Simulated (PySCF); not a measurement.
## How methods differ on the ionisation energy of Es⁶⁴⁺

Es⁶⁴⁺ [Ar] 3d10 4s2 4p5 [4p1/2^2 4p3/2^3, M_J = 3/2] → Es⁶⁵⁺ [Ar] 3d10 4s2 4p4 [4p1/2^2 4p3/2^2, M_J = 2], as a difference of total energies. Computed with PySCF 2.14 in an uncontracted even-tempered set (15 s from 12 bohr⁻², ratio 2.8; 14 p from 16 bohr⁻², ratio 2.8; 8 d from 28 bohr⁻², ratio 2.8; 4 f from 67 bohr⁻², ratio 3), with the two-component X2C-1e Hamiltonian. Correlated levels: [Ne] frozen; the 66 highest virtual spinors dropped. "Screened" scales the spin-orbit matrix elements by Boettger's factors to mimic the two-electron term; Breit and QED terms are absent.

```json
{"method": "GHF (spin-free)", "ionisation energy (eV)": "4646.1"}
{"method": "GMP2 (spin-free)", "ionisation energy (eV)": "4647.5"}
{"method": "GHF (screened spin-orbit)", "ionisation energy (eV)": "4528.6"}
{"method": "GMP2 (screened spin-orbit)", "ionisation energy (eV)": "4530.0"}
```

Breit and QED terms and the two-electron picture change are absent.

The spin-free rows relax to the high-spin LS determinant and lack the spin-orbit shift.

The labels give the starting determinants; with spin-orbit coupling the two ends relaxed to ⟨J²⟩ = 3.75, ⟨L²⟩ = 2.26, ⟨S²⟩ = 1.01 and ⟨J²⟩ = 6.00, ⟨L²⟩ = 3.52, ⟨S²⟩ = 1.57.

For comparison: 4537 ± 24 eV (theoretical estimate listed by NIST; NIST Atomic Spectra Database, ionization energies).
